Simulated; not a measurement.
`C=[CH][SnH2][CH3]` + H₂ → `C=[CH][SnH3]` + CH₄ at 500 K and 1 bar (hydrogenolysis of the Sn–C bond).

Gas-phase electronic energies from the program, PBE0-D4/def2-TZVP geometries. CCSD(T)/CBS is the MP2 limit (def2-TZVPP, def2-QZVPP) plus CCSD(T) − MP2 in def2-TZVPP, frozen cores. This one scheme is used for every species. def2 core potentials past Kr. For Sn outer-core shells are correlated without core-valence functions, which leaves a few kJ/mol of doubt a bond. One conformer a species, not always the lowest.

| species | CCSD(T)/CBS energy (Eh) | H − E (kJ/mol) | S (J/(mol·K)) |
| --- | --- | --- | --- |
| `C=[CH][SnH2][CH3]` | -332.95755 | 288.9 | 426.1 |
| H₂ | -1.17544 | 41.0 | 145.5 |
| `C=[CH][SnH3]` | -293.68430 | 200.1 | 366.8 |
| CH₄ | -40.46206 | 135.6 | 206.8 |

H − E and S are ideal-gas, rigid-rotor, harmonic terms from PBE0-D4/def2-TZVP, for one conformer and one mirror image of each species. For small species the MP2-based limit differs from directly extrapolated CCSD(T) by up to some mEh (0.8 for H₂); such offsets cancel only in part. 1 Eh = 2625.50 kJ/mol, R = 8.31446 J/(mol·K).

Problem. By hand: ΔE, ΔH, ΔS and ΔG.

Solution. ΔE = (-293.68430) + (-40.46206) − (-332.95755) − (-1.17544) = -0.01337 Eh = -35.1 kJ/mol. Δ(H − E) = 200.1 + 135.6 − 288.9 − 41.0 = 5.8, so ΔH = -29.3 kJ/mol. ΔS = 366.8 + 206.8 − 426.1 − 145.5 = 2.0 J/(mol·K). ΔG = -29.3 − 500 × (2.0)/1000 = -30.3 kJ/mol.

Problem. By hand: the equilibrium constant, and the temperature at which ΔG would vanish if ΔH and ΔS stayed fixed.

Solution. log₁₀ K = −ΔG/(RT ln 10) = 3.2. ΔH and −TΔS have one sign here, so there is no such temperature.

The number of gas molecules stays the same, so ΔS is small and ΔH decides. A doubt of 5 kJ/mol in ΔE shifts log₁₀ K by 0.5 here. Other conformers and mirror images would add mixing entropy, several J/(mol·K) or more a flexible species. These are equilibria of isolated gas molecules and say nothing of rates. Largest T1 diagnostic: 0.013 (customary marks: 0.02 for closed shells, 0.045 for open ones).

ΔS is within the doubt of such terms, so its sign, and with it that verdict, could turn.

Wall-clock times of runs on species here (2 to 12 atoms): PBE0-D4/def2-TZVPP single point (4 runs), 0.05 to 2 s each on 2 to 4 threads; CCSD(T)/def2-QZVPP single point (2 runs), 0.15 to 4.8 s each on 2 threads; PBE0-D4/def2-TZVP relaxation (4 runs), 0.15 to 16 s each on 2 to 4 threads; MP2/def2-QZVPP single point (2 runs), 11 to 16 s each on 2 to 4 threads; CCSD(T)/def2-TZVPP single point (4 runs), 0.1 to 96 s each on 2 to 4 threads; PBE0-D4/def2-TZVP vibrational analysis (4 runs), 0.15 s to 1.9 min each on 2 to 4 threads. The processor was Intel Xeon Platinum 8581C (where recorded). Some hosts were shared, so the times are rough. The program was a development build.
